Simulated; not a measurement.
Consider the cleavage of the P–Si bond: `C[SiH](F)P` + `[OH][SbH2]` → `P[O][SbH2]` + `C[SiH2]F`.

Computed with an electronic-structure code on PBE0-D4/def2-TZVP structures; ΔE is electronic, products minus reactants. CCSD(T)/CBS is the MP2 limit (def2-TZVPP, def2-QZVPP) plus CCSD(T) − MP2 in def2-TZVPP, frozen cores. Functionals use def2-TZVPP. B3LYP here is the variant with VWN-RPA as its local correlation; programs differ in this. HSE06 is defined as in plane-wave codes. Elements past krypton have def2 core potentials. For Sb outer-core shells are correlated without core-valence functions, which leaves a few kJ/mol of doubt a bond. Each species was taken in one conformer, which may not be the lowest.

Q: Is it downhill or uphill in electronic energy at CCSD(T)/CBS, and by how much? (An estimate is asked.)

A: the program gave: Uphill: ΔE = +30.7 kJ/mol.

Q: What do these levels give: B97M-V, B3LYP-D4, CAM-B3LYP-D4, HSE06, MP2/def2-TZVPP, SCS-MP2/def2-QZVPP? (Best estimate.)

A: the program gave: B97M-V 36.6, B3LYP-D4 26.4, CAM-B3LYP-D4 22.3, HSE06 41.1, MP2/def2-TZVPP 28.9, SCS-MP2/def2-QZVPP 20.1 kJ/mol.

Largest T1 diagnostic among the species: 0.015.

In def2-TZVPP, CCSD(T) changes the Hartree–Fock value by +23.0 kJ/mol (the triples alone add +2.8 kJ/mol) and MP2 changes it by +21.5 kJ/mol. Leaving LDA and LC-ωPBE aside and taking each functional with its dispersion term where it has one, the values, not all of them listed here, spread over 24.7 kJ/mol, from BHLYP-D4 to PBE-D4. From BLYP to BHLYP (50 % exact exchange), in def2-TZVPP and without D4, ΔE moves by −6.8 kJ/mol.

Wall times of runs on species here (5 to 10 atoms): PBE-D4/def2-TZVPP single point (4 runs), 1.2 to 3.8 s each; LC-wPBE/def2-TZVPP single point (3 runs), 1.2 to 3.9 s each; MP2/def2-QZVPP single point (4 runs), 4.6 to 31 s each; PBE0-D4/def2-TZVP vibrational analysis (4 runs), 27 s to 2.9 min each. They ran on 2 threads of various AMD EPYC and Arm Neoverse processors (where recorded). Some hosts were shared, so the times are rough. The program was a development build.
